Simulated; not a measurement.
Polarisability of the nobelium ion No3+, [Rn] 5f13, at imaginary frequency. Method: scalar-relativistic Kohn-Sham, LB94 model potential, spin-polarised, spherical densities, finite nucleus; open shells are filled with parallel spins first (spin-orbit coupling, left out, can overturn this in heavy ions); Fermi nuclear charge, rms radius 5.9 fm (estimated from 0.836 A^(1/3) + 0.57 fm); computed with a radial shooting solver on a logarithmic mesh with Libxc functionals. Response by self-consistent Sternheimer equations with the Hartree and adiabatic LDA kernel, the relativistic mass of each level held fixed and spin-orbit coupling left out.

w (hartree)  alpha1(iw) (bohr^3)
0.00266                    6.076
0.0143                     6.075
0.0360                     6.069
0.0697                     6.050
0.118                      6.004
0.186                      5.904
0.280                      5.715
0.413                      5.391
0.605                      4.889
0.892                      4.175
1.35                       3.249
2.12                       2.205
3.59                       1.233
6.94                      0.5049
17.5                      0.1165

Static values: alpha1 = 6.076 bohr^3 (0.9004 angstrom^3; uncoupled 13.31). C6 = 41.97, triple-dipole C9 = 174.4 atomic units. One-pole (London) frequency 4 C6 / (3 alpha1^2) = 1.516 hartree, against 1.659 for minus the highest occupied eigenvalue.

The run behind this took 5.9 s of wall time on one thread (processor not recorded).
